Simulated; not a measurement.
Results of a calculation; reference values are marked as such.
Question: Level of theory: scalar-relativistic Kohn-Sham, LB94 model potential, spin-unpolarised, spherical densities, finite nucleus; Fermi nuclear charge, rms radius of each element as measured or else 0.836 A^(1/3) + 0.57 fm (a radial shooting solver on a logarithmic mesh with Libxc functionals). Response by self-consistent Sternheimer equations with the Hartree and adiabatic LDA kernel, the relativistic mass of each level held fixed and spin-orbit coupling left out. For heavy and open-shell atoms this level of theory can miss by tens of per cent. Estimate the static dipole polarisabilities of Ti+ ([Ar] 3d2 4s1) and Es ([Rn] 5f11 7s2) and the C6 coefficients of the three pairs.

Answer: alpha = 34.54 and 83.07 bohr^3; C6 = 191.4 (Ti+-Ti+), 447.9 (Ti+-Es), 1049 (Es-Es) hartree bohr^6.

Of two timed runs behind this, the shorter took 0.48 s of wall time and the longer 1.7 s, on one thread (processor not recorded).
